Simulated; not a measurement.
Results of a calculation; reference values are marked as such.
The uranium ion U10+ is in [Hg] 6p2. Code: a radial shooting solver on a logarithmic mesh with Libxc functionals. Model: scalar-relativistic Kohn-Sham, PBEsol, spin-polarised, spherical densities, finite nucleus; Fermi nuclear charge, rms radius of each element as measured or else 0.836 A^(1/3) + 0.57 fm. Open shells are filled with parallel spins first. One electron is removed from 5p, 6p, 6s, 5d in turn, with full relaxation. Which removal costs least, and what does each cost?

Answer. 6p 150.45 eV; 6s 180.64 eV; 5d 250.07 eV; 5p 361.72 eV. The 6p electron leaves first.

Time and hardware: 5 timed runs behind this needed 0.31 s of wall time each, on one thread (processor not recorded).
